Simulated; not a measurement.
The numbers below are computed, except where a source is named.
Species: Fr30+. Configuration: [Kr] 4d10 4f11. Level of theory: Dirac Kohn-Sham, relativistic LDA (MacDonald-Vosko exchange, VWN5 correlation), spin-unpolarised, spherical densities, finite nucleus; open shells fill j = l - 1/2 first; Fermi nuclear charge, rms radius 5.6951 fm (a radial shooting solver on a logarithmic mesh with Libxc functionals).

Spin-orbit splittings of the eigenvalues, e(l+1/2) - e(l-1/2), with zeta = 2 splitting/(2l+1) and mean radii in bohr:

shell  occ.  splitting (eV)  zeta (eV)  <r> j=l-1/2  <r> j=l+1/2
2p        6            2868       1912      0.05032      0.05981
3p        6           654.3      436.2       0.1508       0.1679
3d       10           137.5      55.02       0.1451       0.1502
4p        6           175.0      116.7       0.3429       0.3749
4d       10           33.97      13.59       0.3698       0.3791
4f       11           9.048      2.585       0.3617       0.3659

The calculation behind this needed 0.11 s on one thread (processor not recorded).
